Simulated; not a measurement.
One change: `OBC(F)Cl` becomes `OBCF`.

PBE0-D4/def2-TZVP geometries, multiplicity 1. Each molecule was computed in one conformer, which needn't be the lowest.

```csv
property,`OBC(F)Cl`
LUMO energy (B3LYP/def2-TZVPP) / eV,-1.14
LUMO energy (PBE0/def2-TZVPP) / eV,-0.89
HOMO energy (ωB97M-V/def2-TZVPP) / eV,-10.84
size of the dipole moment (B3LYP/def2-TZVPP) / D,1.18
HOMO–LUMO gap (PBE/def2-TZVPP) / eV,5.16
"ideal-gas entropy at 298 K and 1 bar (rigid rotor, harmonic PBE0-D4/def2-TZVP) / J/(mol·K)",319
```

(1) What does the change do to each property? (Best estimate.)

Answers

(1) Computed: 
```
                                                                                  property  `OBCF`  shift
                                                       LUMO energy (B3LYP/def2-TZVPP) / eV   -0.57   0.57
                                                        LUMO energy (PBE0/def2-TZVPP) / eV   -0.30   0.59
                                                     HOMO energy (ωB97M-V/def2-TZVPP) / eV  -10.97  -0.13
                                          size of the dipole moment (B3LYP/def2-TZVPP) / D    2.47   1.29
                                                       HOMO–LUMO gap (PBE/def2-TZVPP) / eV    5.68   0.52
ideal-gas entropy at 298 K and 1 bar (rigid rotor, harmonic PBE0-D4/def2-TZVP) / J/(mol·K)     293    -26
```

With PBE0 the HOMO falls by 0.07 eV and the LUMO rises by 0.59 eV, so the gap widens by about 0.66 eV. PBE moves the HOMO by 0.07 eV and ωB97M-V by -0.13 eV. Dipoles are sizes alone; their direction can turn.

B3LYP here is the variant with VWN-RPA as its local correlation; programs differ in this.

Positive LUMOs are unbound, so they and the gaps depend on the basis.

Wall-clock times of runs on species here (8 atoms): PBE0-D4/def2-TZVPP single point (2 runs), 2.3 to 3.6 s each; B97M-V/def2-TZVPP single point (2 runs), 8.5 to 12 s each; wB97M-V/def2-TZVPP single point (2 runs), 8.5 to 14 s each; PBE0-D4/def2-TZVP relaxation (2 runs), 21 to 39 s each; PBE0-D4/def2-TZVP vibrational analysis (2 runs), 84 s to 2.3 min each. They ran on 2 threads of Arm Neoverse V1. The hosts were shared, and the program was a development build.
